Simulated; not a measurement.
Consider the ligand exchange at a B–N bond: `O/C=N/BF` + `C[SeH]` → `C[Se]BF` + `N=CO`.

Computed with an electronic-structure code on PBE0-D4/def2-TZVP structures; ΔE is electronic, products minus reactants. CCSD(T)/CBS adds triple-zeta CCSD(T) − MP2 to the extrapolated MP2 energy (def2 sets, frozen cores). This one scheme is used for every species. Functionals use def2-TZVPP. For Se outer-core shells are correlated without core-valence functions, which leaves a few kJ/mol of doubt a bond. Scalar relativity is left out up to krypton. Each species was taken in one conformer, which may not be the lowest.

`O/C=N/BF`:

Z-matrix (Å, degrees):
```
C
N 1 1.241
O 1 1.336 2 124.6
H 1 1.092 2 125.2 3 -179.8
B 2 1.386 1 152.7 3 -174.7
H 3 0.968 1 107.8 2 -0.2
F 5 1.335 2 120.0 1 -98.2
H 5 1.197 2 121.6 1 86.0
```

`C[SeH]`:

Cartesian coordinates in Å:
```
C -0.190 -0.434 -0.271
Se 1.102 0.966 0.139
H -0.331 -1.088 0.586
H 0.238 -1.005 -1.094
H -1.136 0.000 -0.589
H 0.318 1.561 1.229
```

`C[Se]BF`:

Cartesian coordinates in Å:
```
C 0.110 0.510 1.208
Se 0.008 -1.242 0.357
B -0.135 -0.666 -1.470
F -0.229 -1.574 -2.427
H 0.048 1.281 0.443
H -0.719 0.608 1.905
H 1.056 0.586 1.739
H -0.139 0.497 -1.755
```

`N=CO`:

Cartesian coordinates in Å:
```
N 0.516 -0.584 -0.684
C -0.099 0.293 -0.024
O -0.553 0.064 1.212
H 0.785 -0.237 -1.598
H -0.340 1.311 -0.338
H -0.310 -0.847 1.432
```

```
        level  ΔE (kJ/mol)
       B97M-V         19.8
   r2SCAN0-D4         18.8
 CAM-B3LYP-D4         28.2
      ωB97X-V         18.6
          PBE         17.8
      r2SCANh         18.4
        BHLYP         28.3
MP2/CBS(def2)         10.3
```

Task: What does CCSD(T)/CBS give? (Estimate.)

Result: Computed: +11.2 kJ/mol. The listed levels differ from it by 8.6, 7.6, 17.0, 7.4, 6.6, 7.2, 17.1, -0.9 kJ/mol.

Largest T1 diagnostic among the species: 0.015.

In def2-TZVPP, CCSD(T) changes the Hartree–Fock value by −16.4 kJ/mol (the triples alone add −2.7 kJ/mol) and MP2 changes it by −17.2 kJ/mol. Leaving LDA and LC-ωPBE aside and taking each functional with its dispersion term where it has one, the values, not all of them listed here, spread over 13.7 kJ/mol, from revPBE-D4 to CAM-B3LYP-D4. LDA lies +6.3 kJ/mol from PBE without D4. At CCSD(T), def2-SVP lies +16.4 kJ/mol from the extrapolated value and def2-TZVPP +1.4 kJ/mol.

CCSD(T)/CBS has its own doubt, a few kJ/mol and more with outer-core shells, so smaller differences from it don't rank the levels.

Wall-clock times of runs on species here (6 to 8 atoms): revPBE-D4/def2-TZVPP single point (4 runs), 0.75 to 1.6 s each; PBE0-D4/def2-TZVPP single point (4 runs), 0.85 to 2.6 s each; CCSD(T)/def2-SVP single point (4 runs), 0.55 to 4.5 s each; r2SCAN0-D4/def2-TZVPP single point (4 runs), 1.6 to 4 s each; PBE0-D4/def2-TZVP relaxation (4 runs), 8 to 30 s each; PBE0-D4/def2-TZVP vibrational analysis (4 runs), 23 to 93 s each. They ran on 2 threads of Arm Neoverse V2 (where recorded). Some hosts were shared, and the program was a development build.
